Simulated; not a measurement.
Values are calculated unless marked as measured or tabulated.
All-electron atom: Pa- in [Rn] 5f2 6d2 7s2. Level of theory: scalar-relativistic Kohn-Sham, LDA (Slater exchange, VWN5 correlation), spin-unpolarised, spherical densities, point nucleus; hard spherical wall at 2.5 bohr (a radial shooting solver on a logarithmic mesh with Libxc functionals).

Normalised radial functions P(r) = r R(r), r in bohr:

```
   r/bohr * 5p, o 7s (the largest magnitude, 1.35, reaches the edge; | marks zero, & curves that meet)
 0.001075                             * o
 0.001231                             * o
 0.001411                             * o
 0.001616                             * o
 0.001837                             * o
 0.002104                             * o
 0.002411                             *  o
  0.00274                             *  o
 0.003139                             |* o
 0.003597                             |* o
 0.004088                             |* o
 0.004684                             |* o
 0.005366                             |* o
 0.006148                             | *o
 0.006987                             | *o
 0.008005                             | *o
 0.009171                             | o*
  0.01042                             | o*
  0.01194                             | o *
  0.01368                             |o   *
  0.01555                             o    *
  0.01782                            o|     *
  0.02041                           o |      *
  0.02338                          o  |      *
  0.02658                         o   |       *
  0.03045                         o   |       *
  0.03488                        o    |      *
  0.03965                        o    |      *
  0.04542                         o   |    *
  0.05204                          o  |  *
  0.05915                            o|*
  0.06777                          *  |o
  0.07764                       *     |  o
  0.08895                    *        |    o
   0.1011                   *         |     o
   0.1158                  *          |      o
   0.1327                    *        |    o
   0.1508                       *     | o
   0.1728                            o*
    0.198                        o    |     *
    0.225                     o       |          *
   0.2578                    o        |              *
   0.2953                      o      |              *
   0.3383                          o  |          *
   0.3845                             |  o *
   0.4406                        *    |        o
   0.5047               *             |            o
   0.5737       *                     |           o
   0.6572   *                         |       o
    0.753  *                          o
   0.8558    *               o        |
   0.9805         *   o               |
    1.123           o   *             |
    1.287                o   *        |
    1.463                       *   o |
    1.676                          *  |           o
     1.92                            *|                    o
    2.182                            *|                 o
      2.5                             &
```

5p: eigenvalue -130.22 eV, 3 radial nodes at r = 0.0606, 0.174, 0.413 bohr, <r> = 0.779 bohr, 90 % of the charge inside 1.11 bohr. 7s: eigenvalue 126.63 eV, 6 radial nodes at r = 0.0157, 0.0643, 0.165, 0.360, 0.748, 1.49 bohr, <r> = 1.54 bohr, 90 % of the charge inside 2.17 bohr.

Timing: the calculation behind this needed 0.14 s (wall time) on one thread (processor not recorded).
